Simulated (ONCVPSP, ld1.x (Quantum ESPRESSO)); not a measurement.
## Hardness and transferability of assorted potentials

Generated with ld1.x 7.5 (TM, RRKJ, ultrasoft, PAW), atompaw 4.2 or ONCVPSP 4.0.1. The cutoff is in Ry: for ld1.x and atompaw files where the sum of valence levels is converged to 10 mRy in a Bessel basis, for ONCV files where the hardest occupied wave has 1 mHa per electron of residual kinetic energy. The error is the largest all-electron minus pseudo excitation energy over each file’s own four to seven test configurations (ionisations up to +4, promotions, holes and added fractions of an electron), all of which were solved. The labels leave out finer settings (local radius, basis sizes, second energies), which also bear on the numbers. Spin-polarised tests are not counted. The rows are a selection from randomly drawn settings: files with unsolved tests, undetermined cutoffs or missed reference levels are left out.

A true bound ghost makes a file unfit for plane-wave use even where its test errors are small: the radial tests pick states by their node count and pass the ghost by.

| element | potential | cutoff (Ry) | largest error (meV) | bound ghosts |
| --- | --- | --- | --- | --- |
| Co | ONCV, revPBE, scalar-relativistic, rc 1.15/1.15/1.30 (spd), local smoothed, core correction yes, reference 3s2 3p6 3d7 4s2, qcut 9.5/12.5/11.4, projectors 2/3/2 | 108 | +5.1 | none |
| Mo | ONCV, PBE, fully relativistic, rc 2.10/1.15/2.15 (spd), local smoothed, core correction yes, reference 4s2 4p6 4d5 5s0.75, qcut 6.1/5.8/8.1, projectors 3/2/3 | 252 | +40 | none |
| Ta | ONCV, PBE, scalar-relativistic, rc 1.75/2.15/2.50 (spd), local smoothed, core correction yes, reference 5s2 5p6 5d3, qcut 5.3/5.2/5.7, projectors 2/2/2 | 25 | +27 | none |
| Tl | ONCV, LDA (Perdew-Wang 92), scalar-relativistic, rc 1.45/1.95/2.10/1.90 (spdf), local smoothed, core correction yes, reference 5s2 5p6 5d10 6s1 6p2, qcut 7.9/6.6/6.8/5.2, projectors 2/2/2/1 | 51 | -27 | none |
| Bi | TM, PBE, scalar-relativistic, rc 1.70/2.45/1.90 (spd), local s, core correction yes, reference 6s2 6p2.5 | 30 | -125 | d |
| Fr | ONCV, PBE, scalar-relativistic, rc 2.60/3.05/2.85 (spd), local smoothed, core correction yes, reference 6s2 6p6 7s0.5 7p0.5, qcut 5.4/4.5/3.9, projectors 2/2/2 | 18 | -1.2 | none |

Question: Fill in the row for Au: ONCV, LDA (Perdew-Wang 92), scalar-relativistic, rc 1.30/1.55/1.45 (spd), local smoothed, core correction yes, reference 5s2 5p6 5d10 6p1, qcut 9.2/9.5/6.1, projectors 2/2/3.

Answer: cutoff 67 Ry, largest error -197 meV, bound ghosts: d.

Question: Fill in the row for I: ONCV, PW91, fully relativistic, rc 1.40/1.55/1.35 (spd), local smoothed, core correction yes, reference 4s2 4p6 4d10 5s1.75 5p5.25, qcut 6.6/10.6/13.9, projectors 2/3/2.

Answer: cutoff 115 Ry, largest error -91 meV, bound ghosts: none.

Question: Fill in the row for Au: ONCV, PBEsol, scalar-relativistic, rc 1.55/1.15/1.55 (spd), local smoothed, core correction yes, reference 5s2 5p6 5d10 6s1, qcut 6.2/8.1/5.9, projectors 2/1/3.

Answer: cutoff 117 Ry, largest error +60 meV, bound ghosts: none.

Run times: 9 timed runs behind this needed 1.9 to 6.6 s of wall time each (median 4.4 s), on one thread (processor not recorded).
